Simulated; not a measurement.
Relaxations of different proposals for one formula. C2H8OSi. Multiplicity 1 throughout.

The numbers are results of PBE0/def2-TZVP, restricted, not measurements.

```tsv
	start	first stationary point	final structure	point group	ΔE (kcal/mol)
A	C[SiH](C)O	minimum	same bonds	Cs	0.0
B	OCC[SiH3]	minimum	same bonds	C1	53.6
C	CC[SiH2]O	minimum	same bonds	C1	14.0
D	C[SiH2]CO	minimum	same bonds	C1	48.4
E	CO[SiH2]C	minimum	same bonds	Cs	22.6
F	C[C@@H](O)[SiH3]	minimum	same bonds	C1	56.8
G	COC[SiH3]	minimum	same bonds	Cs	66.4
```

ΔE is the electronic energy of the final structure above the lowest one found. Bonds are judged by distance (1.2 times the sum of covalent radii, 1.32 for bridging hydrogen, 1.5 where pieces are held stiffly; atoms across a flat four-ring of two O, N, S or halogen bridges, and doubly bridged s-block atoms, are not joined). An optimiser finds the nearest stationary point, so a lower structure may exist. Each isomer stands in the conformation that its start led to.
